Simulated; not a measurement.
Am+, 94 electrons, occupied as [Rn] 5f7 6d1 (not the ground configuration).

All-electron calculation, Dirac Kohn-Sham, SOGGA, spin-unpolarised, spherical densities, finite nucleus; open shells fill j = l - 1/2 first; Fermi nuclear charge, rms radius 5.9048 fm. Program: a radial shooting solver on a logarithmic mesh with Libxc functionals.

Energy parts (eV):
total: -829614.95
kinetic: 1032533.20
electron-nucleus: -2156396.38
Hartree: 307853.27
exchange-correlation: -13605.04

Orbitals (lengths in bohr, moments of r in powers of bohr):
orbital  occ.  eigenvalue (eV)      <r>       <r^4>  small-component weight
1s1/2       2        -125041.9  0.01302   1.654e-07                1.37e-01
2s1/2       2        -23645.61  0.05381  0.00002206                3.25e-02
2p1/2       2        -22857.42  0.04334  0.00001245                3.28e-02
2p3/2       4        -18365.59  0.05398  0.00002484                2.73e-02
3s1/2       2        -6032.488   0.1403   0.0007831                1.12e-02
3p1/2       2        -5666.421   0.1314   0.0006585                1.12e-02
3p3/2       4        -4622.825   0.1505    0.001088                9.60e-03
3d3/2       4        -4037.822   0.1295   0.0006826                9.50e-03
3d5/2       6        -3829.840   0.1351   0.0007867                9.10e-03
4s1/2       2        -1567.355   0.3040     0.01563                4.13e-03
4p1/2       2        -1399.420   0.3015     0.01575                4.03e-03
4p3/2       4        -1122.848   0.3389     0.02476                3.41e-03
4d3/2       4        -854.2948   0.3342     0.02547                3.20e-03
4d5/2       6        -803.9487   0.3452     0.02880                3.05e-03
4f5/2       6        -450.3418   0.3314     0.02902                2.71e-03
4f7/2       8        -436.8602   0.3367     0.03078                2.65e-03
5s1/2       2        -354.9270   0.6271      0.2709                1.37e-03
5p1/2       2        -287.8508   0.6495      0.3201                1.27e-03
5p3/2       4        -219.7657   0.7294      0.5095                1.05e-03
5d3/2       4        -121.0837   0.8095      0.8378                8.49e-04
5d5/2       6        -110.9539   0.8377      0.9636                8.00e-04
5f5/2       6          -7.7567    1.345       14.06                3.62e-04
5f7/2       1          -6.6195    1.407       18.53                3.39e-04
6s1/2       2         -55.1599    1.393       6.834                3.26e-04
6p1/2       2         -35.8069    1.563       11.43                2.57e-04
6p3/2       4         -25.3282    1.829       21.91                1.86e-04
6d3/2       1          -6.1352    3.073       239.7                6.28e-05
6d5/2       0          -5.6234    3.278       310.4                5.44e-05
7s1/2       0          -8.2449    3.808       403.8                4.11e-05
7p1/2       0          -5.1854    4.823        1060                2.44e-05
7p3/2       0          -4.3530    5.544        1790                1.88e-05

The highest occupied level is 6d3/2 at -6.135 eV. The configuration is held as typed, so some empty levels lie below it. The electron density at the nucleus is 7.87e+06 e/bohr^3.

Timing: the run behind this needed 0.26 s of wall time on one thread (processor not recorded).
